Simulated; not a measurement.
The numbers below are computed, except where a source is named.
Ds I, 110 electrons, occupied as [Rn] 5f14 6d9 7s1 (a chosen configuration; the ground configuration is not known). Code: a radial shooting solver on a logarithmic mesh with Libxc functionals. Model: scalar-relativistic Kohn-Sham, exchange-only r2SCAN, spin-polarised, spherical densities, finite nucleus; open shells are filled with parallel spins first (spin-orbit coupling, left out, can overturn this in heavy ions); meta-GGA in the generalised Kohn-Sham scheme; Fermi nuclear charge, rms radius 6.05 fm (estimated from 0.836 A^(1/3) + 0.57 fm).

X-ray form factor f0, the Fourier transform of the density (f0(0) = 110):

sin(theta)/lambda (1/angstrom)  f0 (electrons)
0.05                                   108.579
0.1                                    104.828
0.15                                    99.807
0.2                                     94.404
0.25                                    89.104
0.3                                     84.104
0.4                                     75.176
0.5                                     67.597
0.6                                     61.172
0.8                                     51.041
1                                       43.613
1.25                                    36.904
1.5                                     31.890
2                                       24.093

Run time: the calculation behind this took 0.44 s of wall time on one thread (processor not recorded).
